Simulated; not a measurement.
C₃H₉BrClHfN, SMILES `C[N](C)[Hf]([CH3])([Cl])[Br]`. Charge 0, multiplicity 1. Hf takes the def2 core potential.

```xyz
16

C     1.255   -0.511   -1.002
N     0.293    0.495   -0.603
C    -0.160    1.318   -1.698
Hf   -0.190    0.530    1.331
C    -1.115   -1.444    1.654
Cl   -1.822    2.172    1.745
Br    1.899    0.570    2.741
H     0.826   -1.206   -1.736
H     2.152   -0.054   -1.440
H     1.585   -1.106   -0.142
H    -0.884    2.059   -1.352
H    -0.642    0.712   -2.476
H     0.677    1.855   -2.164
H    -0.478   -2.270    1.320
H    -1.335   -1.603    2.716
H    -2.061   -1.517    1.105
```

Problem. What are the harmonic wavenumbers in cm⁻¹ at PBE0-D4/def2-TZVP (finite differences of forces, unscaled)? (An estimate is asked.)

Solution. Computed: 42, 70, 75, 80, 90, 106, 123, 138, 211, 242, 246, 281, 303, 367, 494, 508, 532, 564, 985, 1088, 1097, 1155, 1183, 1203, 1301, 1414, 1416, 1441, 1458, 1468, 1478, 1493, 1513, 2993, 2998, 3014, 3045, 3055, 3074, 3097, 3104, 3120.

Problem. Is this a minimum?

Solution. Yes, all 42 modes are real.

Problem. Give the ideal-gas thermochemistry at 298.15 K and 1 bar (rigid rotor, harmonic oscillator; point group C1, symmetry number 1).

Solution. Zero-point energy 309.0 kJ/mol; H(298) − E = 344.7 kJ/mol; entropy 490.7 J/(mol·K), of which translation 182.0, rotation 130.3, vibration 178.4; G(298) − E = 198.4 kJ/mol. Modes under 100 cm⁻¹ are hindered rotations or soft bends, so the harmonic entropy is rough.

Wall-clock times of runs on this molecule (16 atoms): PBE0-D4/def2-TZVP relaxation, 84 s; PBE0-D4/def2-TZVP vibrational analysis, 2.9 min. They ran on one NVIDIA H100 GPU, with 2 threads of AMD EPYC 7R13. The hosts and some GPUs were shared, so the times are rough. The program was a development build.
